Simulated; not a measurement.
Start from `SC[O][SnH3]` and change one atom or group to get `[SiH3]C[O][SnH3]`.

PBE0-D4/def2-TZVP geometries, multiplicity 1. Each molecule was computed in one conformer, which needn't be the lowest.

Elements past krypton have def2 core potentials.

```tsv
property	`SC[O][SnH3]`
HOMO–LUMO gap (B3LYP/def2-TZVPP) / eV	6.26
LUMO energy (ωB97M-V/def2-TZVPP) / eV	1.04
HOMO energy (ωB97M-V/def2-TZVPP) / eV	-9.44
HOMO–LUMO gap (PBE0/def2-TZVPP) / eV	6.74
size of the dipole moment (ωB97M-V/def2-TZVPP) / D	0.75
HOMO energy (B3LYP/def2-TZVPP) / eV	-6.97
```

What does the change do to each property? (Estimate.)

Computed: 
```csv
property,`[SiH3]C[O][SnH3]`,shift
HOMO–LUMO gap (B3LYP/def2-TZVPP) / eV,6.55,0.29
LUMO energy (ωB97M-V/def2-TZVPP) / eV,0.90,-0.14
HOMO energy (ωB97M-V/def2-TZVPP) / eV,-9.84,-0.40
HOMO–LUMO gap (PBE0/def2-TZVPP) / eV,6.99,0.25
size of the dipole moment (ωB97M-V/def2-TZVPP) / D,2.15,1.40
HOMO energy (B3LYP/def2-TZVPP) / eV,-7.39,-0.42
```

With PBE0 the HOMO falls by 0.39 eV and the LUMO falls by 0.14 eV, so the gap widens by about 0.25 eV. PBE moves the HOMO by -0.27 eV and ωB97M-V by -0.40 eV. Dipoles are sizes alone; their direction can turn.

B3LYP here is the variant with VWN-RPA as its local correlation; programs differ in this.

Positive LUMOs are unbound, so they and the gaps depend on the basis.

Wall times of runs on species here (10 to 12 atoms): PBE0-D4/def2-TZVPP single point (2 runs), 2.9 to 4.6 s each; wB97M-V/def2-TZVPP single point (2 runs), 12 to 16 s each; PBE0-D4/def2-TZVP relaxation (2 runs), 28 to 34 s each. They ran on 4 threads of Arm Neoverse V1. The hosts were shared, and the program was a development build.
